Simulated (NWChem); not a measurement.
AlH4OF; SMILES of its parts O.[F][AlH2]

```xyz
7

Al     0.6914    -0.2898     0.0090
H      1.4992    -0.3569     1.3718
H      1.3842    -0.1107    -1.4168
F     -0.7964    -1.1163    -0.0022
O     -0.3875     1.4110     0.0735
H     -1.2789     1.0209     0.0703
H     -0.3252     1.9732    -0.7105
```
Atoms are numbered in this order, from 1.

Computed with NWChem. Pople sets run with spherical d functions. All runs use the structure optimised with PBE0/def2-SVP. Ions are spin-unrestricted doublets at the neutral geometry; other ion states weren't tried.

Question: Estimate the computed values for B3LYP/6-31+G*. Quantities: vertical ionisation energy, ΔSCF (eV); −ε(HOMO) (eV).

Answer: 
| Item | Result |
|---|---|
| vertical ionisation energy, ΔSCF (eV) | 10.50 |
| −ε(HOMO) (eV) | 7.75 |
